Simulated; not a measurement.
Results of a calculation; reference values are marked as such.
Task: Species: Th VI. Configuration: [Hg] 6p5 (the NIST ground configuration). Code: a radial shooting solver on a logarithmic mesh with Libxc functionals. Model: scalar-relativistic Kohn-Sham, r2SCAN, spin-polarised, spherical densities, finite nucleus; open shells are filled with parallel spins first (spin-orbit coupling, left out, can overturn this in heavy ions); meta-GGA in the generalised Kohn-Sham scheme; Fermi nuclear charge, rms radius 5.7848 fm. Some entries of the table are withheld. Estimate them.

| orbital | occ. | eigenvalue (eV) | <r> (bohr) |
|---|---|---|---|
| 1s up | 1 | -110084.9 | 0.01410 |
| 1s down | 1 | -110084.8 | 0.01410 |
| 2s up | 1 | -20489.19 | 0.05922 |
| 2s down | 1 | -20489.18 | 0.05922 |
| 2p up | 3 | -17162.14 | 0.05487 |
| 2p down | 3 | -17162.10 | 0.05487 |
| 3s up | 1 | -5185.756 | 0.1526 |
| 3s down | 1 | -5185.732 | 0.1526 |
| 3p up | 3 | -4253.217 | 0.1564 |
| 3p down | 3 | -4253.186 | 0.1564 |
| 3d up | 5 | -3412.409 | 0.1423 |
| 3d down | 5 | -3412.375 | 0.1423 |
| 4s up | 1 | -1348.153 | 0.3317 |
| 4s down | 1 | -1348.091 | 0.3317 |
| 4p up | 3 | -1042.055 | 0.3561 |
| 4p down | 3 | -1041.993 | 0.3560 |
| 4d up | 5 | -722.2296 | 0.3704 |
| 4d down | 5 | -722.1598 | 0.3704 |
| 4f up | 7 | -380.3975 | 0.3703 |
| 4f down | 7 | -380.3216 | 0.3702 |
| 5s up | 1 | -334.8847 | 0.6988 |
| 5s down | 1 | -334.7210 | 0.6990 |
| 5p up | 3 | -241.6206 | 0.7846 |
| 5p down | 3 | -241.5103 | 0.7846 |
| 5d up | 5 | -139.6872 | (1) |
| 5d down | 5 | -139.5172 | (2) |
| 6s up | 1 | -92.5660 | 1.508 |
| 6s down | 1 | -91.4992 | 1.505 |
| 6p up | 3 | (3) | 1.764 |
| 6p down | 2 | (4) | 1.766 |

Result: 
(1) 5d up <r> (bohr): 0.9261
(2) 5d down <r> (bohr): 0.9244
(3) 6p up eigenvalue (eV): -68.0799
(4) 6p down eigenvalue (eV): -66.8949

Timing: the calculation behind this took 0.27 s (wall time) on one thread (processor not recorded).
